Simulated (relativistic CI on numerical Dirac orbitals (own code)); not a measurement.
**Sensitivity of the levels of Rf⁴⁺ to α and to the nuclear radius**

Calculated at this level of theory: Dirac-Coulomb-Breit CI, separate exchange-only KLI orbitals for each configuration, valence Slater integrals scaled by 0.85, P86 correlation energy added to each configuration, derivatives by finite differences, QED left out (own radial code, finite nucleus).

Configuration list (outside the closed core [Xe] 4f14 5d10 6s2): 5f14.6p6, 5f13.6p6.6d, 5f13.6p6.7s, 5f14.6p5.6d, 5f13.6p6.7p, 5f14.6p5.6f, 5f14.6p5.7s. Double excitations out of closed p, d and f shells are left out; levels of such configurations are missing from the list, as are those of other unlisted configurations, and high levels can miss mixing partners.

With x = (α/α₀)² − 1 an excitation energy changes as ω = ω₀ + qx; K = 2q/ω₀ is the relative enhancement. Terms are leading LS components, so labels can repeat. The field-shift factor is F = δν/δ⟨r²⟩ for the transition from the lowest level.

Lowest level 5f14.6p6 1S_0.

| Level | ω₀ (cm⁻¹) | q (cm⁻¹) | F (GHz/fm²) |
| --- | --- | --- | --- |
| 5f13.6p6.6d 3P°_2 | 140609.8 | -100200 | 143 |
| 5f13.6p6.6d 3H°_5 | 145989.1 | -100200 | 141 |
| 5f13.6p6.6d 3D°_3 | 149307.4 | -100500 | 145 |
| 5f13.6p6.6d 3G°_4 | 151316.0 | -100600 | 147 |
| 5f13.6p6.6d 3H°_6 | 154858.1 | -93880 | 156 |
| 5f13.6p6.6d 3P°_1 | 156644.9 | -89190 | 155 |
| 5f13.6p6.6d 1D°_2 | 156662.8 | -94320 | 156 |
| 5f13.6p6.6d 3F°_4 | 160039.5 | -99450 | 185 |
| 5f13.6p6.6d 3D°_3 | 160973.1 | -97380 | 175 |
| 5f13.6p6.6d 3G°_5 | 162257.5 | -93870 | 156 |
| 5f13.6p6.6d 3H°_4 | 168790.3 | -111100 | 170 |
| 5f13.6p6.7s 3F°_4 | 169298.8 | -157400 | 604 |
| 5f13.6p6.7s 1F°_3 | 169864.3 | -187200 | 628 |
| 5f13.6p6.6d 3F°_2 | 171356.2 | -82600 | 156 |
| 5f13.6p6.6d 3P°_0 | 171931.7 | -74530 | 166 |
| 5f13.6p6.6d 3G°_3 | 176356.0 | -82970 | 159 |
| 5f13.6p6.6d 3D°_1 | 177684.0 | -76620 | 155 |
| 5f13.6p6.6d 1P°_1 | 179169.3 | -75610 | 161 |
| 5f13.6p6.6d 3H°_5 | 179861.2 | -75520 | 167 |
| 5f13.6p6.6d 3D°_2 | 181312.5 | -77820 | 179 |
| 5f13.6p6.6d 3F°_3 | 183917.3 | -80410 | 192 |
| 5f13.6p6.6d 3G°_4 | 185504.0 | -75800 | 168 |
| 5f13.6p6.7s 3F°_2 | 192406.8 | -171500 | 651 |

At this charge configurations can still be misplaced by up to about 7 % of their energy. Levels and lines within the n = 5 or 6 shells can be off by up to 10 % or somewhat more, and those that change n by about 2 %, since core polarisation is missing. Levels that differ in their count of f electrons can be misplaced by several ten thousand cm⁻¹, since the correlation energy of f electrons is missing or only estimated; rates across such gaps can be off by orders of magnitude.

**Question.** Which transition from the lowest level has the largest |K|?

**Answer.** 5f13.6p6.7s 1F°_3 at 169864.3 cm⁻¹, K = -2.2.
